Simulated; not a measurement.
Series: H-ended C [110] rods of face-fused adamantane cages. All species are isolated molecules in the gas phase. Each species was relaxed from one start; no search for lower structures was made at this level. Strings in code marks are SMILES.

Method: PBE0-D3(BJ)/def2-SVP // PBE-D3(BJ)/def2-SVP run with an electronic-structure code.

```tsv
species	dipole moment (D)	HOMO–LUMO gap (eV)	HOMO (eV)	vertical ionisation energy (Delta-SCF) (eV)
C10H16 rod of 1 cage `C1C2CC3CC1CC(C2)C3`	0.00	9.07	-7.81	9.49
C14H20 rod of 2 cages `C1C2CC3C4CC5CC(C14)C(C2)C3C5`	0.00	8.70	-7.45	8.99
C18H24 rod of 3 cages `C1C2C3CC4CC2C2C5CC6CC(C15)C3C2(C4)C6`	0.05	8.44	-7.19	8.62
C22H28 rod of 4 cages `C1C2CC3C4CC56CC7CC8C9CC(C2)(C(C14)C85)C3C6C9C7`	0.00	8.31	-7.02	8.35
C30H36 rod of 6 cages `C1C2CC3C4CC56CC78CC9CC%10C%11CC%12%13CC(C2)(C(C14)C5C%12C%107)C3C6C%13C8C%11C9`	0.00	8.12	-6.77	7.97
C38H44 rod of 8 cages	0.00	8.00	-6.63	7.72
C46H52 rod of 10 cages	0.00	7.91	-6.53	–
```
